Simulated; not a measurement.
trans-Ni(OH)2(en)2 (C4H18N4NiO2), 29 atoms. Hardware: 2 threads of AMD EPYC 7R13 on a shared host and a share (18 GiB) of an NVIDIA H100 80GB HBM3.

Correlated methods freeze 15 core orbitals; core or outer-core shells of Ni are correlated, in sets that lack core-valence functions. Single mean-field runs in def2-TZVP are fitted with def2-universal-jkfit.

Problem. How many basis functions does each of these runs have, and roughly what does it cost? PBE0-D4/def2-TZVP, charge 0 triplet, energy, from earlier orbitals; PBE0-D4/def2-SVP, charge 0 triplet, energy, from earlier orbitals; r2SCAN-D4/def2-TZVP, charge 0 triplet, energy, from earlier orbitals; RPA@PBE/def2-TZVP, charge 0 triplet, energy, from earlier orbitals; MP2/def2-TZVP, charge 0 triplet, energy, from earlier orbitals; B97M-V/def2-TZVP, charge 0 triplet, energy, from earlier orbitals; PBE-D4/def2-TZVP, charge 0 triplet, energy and forces, from earlier orbitals; PBE-D4/def2-SVP, charge 0 triplet, energy, from earlier orbitals; PBE-D4/def2-SVP, charge 0 triplet, relaxation, 15 steps; HF/STO-3G, charge 0 triplet, energy; PBE-D4/def2-SVP, charge 0 triplet, energy with a search over starts.

Solution. Other jobs shared the machine, so times can vary by a factor of up to 3.

| run | functions | fitting or Cholesky vectors | wall time | peak host memory (GiB) |
| --- | --- | --- | --- | --- |
| HF/STO-3G, charge 0 triplet, energy | 86 | 1153 | 1.7 s | 0.78 |
| PBE-D4/def2-SVP, charge 0 triplet, energy, from earlier orbitals | 261 | 3042 | 3 s | 1 |
| PBE0-D4/def2-SVP, charge 0 triplet, energy, from earlier orbitals | 261 | 2691 | 3.7 s | 0.97 |
| PBE0-D4/def2-TZVP, charge 0 triplet, energy, from earlier orbitals | 463 | 1350 | 3.9 s | 1.1 |
| MP2/def2-TZVP, charge 0 triplet, energy, from earlier orbitals | 463 | 3348 | 4.6 s | 1.1 |
| PBE-D4/def2-TZVP, charge 0 triplet, energy and forces, from earlier orbitals | 463 | 1350 | 4.7 s | 1.1 |
| r2SCAN-D4/def2-TZVP, charge 0 triplet, energy, from earlier orbitals | 463 | 1350 | 5 s | 1.2 |
| PBE-D4/def2-SVP, charge 0 triplet, energy with a search over starts | 261 | 3042 | 6 s | 1 |
| B97M-V/def2-TZVP, charge 0 triplet, energy, from earlier orbitals | 463 | 1350 | 6.5 s | 1.5 |
| RPA@PBE/def2-TZVP, charge 0 triplet, energy, from earlier orbitals | 463 | 3348 | 6.5 s | 2.8 |
| PBE-D4/def2-SVP, charge 0 triplet, relaxation, 15 steps | 261 | 3042 | 43 s | 0.97 |
